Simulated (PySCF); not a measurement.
**Substituent chemical shifts**

Parent skeleton `[CH3:1][CH2:2][B:3]([F:4])[F:5]`; one hydrogen on atom 1 is replaced by X. Hydrogens on one atom are averaged.

Rapidly exchanging positions averaged, single conformer, relativity neglected, isolated molecule. Structure optimised with PBE0-D3(BJ)/def2-SVP; σ from GIAO-PBE0/pcSseg-1; PySCF 2.14.

Scale: 13C (184.41 ppm), 1H (31.27 ppm) against TMS; 11B (100.73 ppm) against BF3·OEt2; CFCl3 for 19F (177.25 ppm) (reference shieldings calculated alike).

Parent (X = H): C1 8.1, C2 6.6, B3 30.3, F4/F5 -64.9, H(C1) 0.98, H(C2) 0.91 ppm. Effects are Δδ = δ(X) − δ(H), positive for deshielding.

Problem. Give Δδ (ppm) for X = OCOCH3, CH=NH, CH=NMe, BH2, Cl, OSiMe3, isopropenyl, cPr, NHCOCH3.

Solution. 
```
          X               SMILES     C1     C2    B3  F4/F5  H(C1)  H(C2)
     OCOCH3       CC(=O)OCCB(F)F  +52.0   +7.3  -1.3   +1.9  +3.05  +0.57
      CH=NH      [H]/N=C\CCB(F)F  +31.3   +3.5  -0.5   +0.8  +0.92  +0.13
     CH=NMe        C/N=C\CCB(F)F  +15.8   +3.6  +0.0   +1.2  +0.88  +0.26
        BH2             BCCB(F)F  +19.2   +5.6  +0.5   +0.9  +0.70  +0.38
         Cl            FB(F)CCCl  +36.2  +13.6  -1.9   +2.0  +2.43  +0.55
     OSiMe3  C[Si](C)(C)OCCB(F)F  +50.5  +12.9  -0.9   +1.3  +2.60  +0.54
isopropenyl        C=C(C)CCB(F)F  +24.4   +4.4  +0.0   -0.3  +1.07  +0.10
        cPr         FB(F)CCC1CC1  +22.6   +7.4  -0.2   +0.0  +0.10  +0.15
    NHCOCH3       CC(=O)NCCB(F)F  +26.2  +10.1  -1.0   +1.8  +2.27  +0.16
```

Problem. Which position responds most, and to which substituents?

Solution. C1: from +15.8 ppm with CH=NMe to +52.0 ppm with OCOCH3.

Unscaled 19F shifts against computed CFCl3 carry errors that often reach 10 to 50 ppm.

Cost: 10 timed runs behind this (PBE0/pcSseg-1 NMR shielding; inputs of 10 to 23 atoms) took 5.7 to 55 s of wall time each (median 31 s), on one thread of various Arm Neoverse and Intel Xeon processors. The hosts were shared with other jobs.
